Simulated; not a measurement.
Correlation energies from several functionals, in hartree. Species: Lu2+ [Xe] 4f14 6s1; Cf65+ [Ar] 3d10 4s2 4p3. Calculated with a radial shooting solver on a logarithmic mesh with Libxc functionals: non-relativistic Kohn-Sham, PBE, spin-polarised, spherical densities, point nucleus. Every spin shell is full or empty, so the densities are truly spherical. Functionals are evaluated on that one density, not self-consistently.

| functional | Lu2+ | Cf65+ |
|---|---|---|
| PW92 | -7.1392 | -4.3623 |
| VWN5 | -7.1693 | -4.3751 |
| Wigner | -3.7156 | -1.7728 |
| Chachiyo | -7.0588 | -4.3309 |
| PBEsol | -4.6470 | -2.2196 |
| LYP | -3.7342 | -1.8840 |
| P86 | -4.6608 | -2.5914 |
| PW91 | -4.4515 | -2.2200 |
| AM05 | -6.7100 | -4.0610 |
| OP (B88) | -3.6535 | -1.8248 |
| TPSS | -4.1380 | -1.9185 |
| revTPSS | -4.1739 | -1.9304 |
| SCAN | -4.2013 | -1.9584 |
| r2SCAN | -4.2185 | -1.9664 |
| Tao-Mo | -4.0426 | -1.8526 |

Timing: of two timed runs behind this, the shorter took 0.14 s of wall time and the longer 0.28 s, on one thread (processor not recorded).
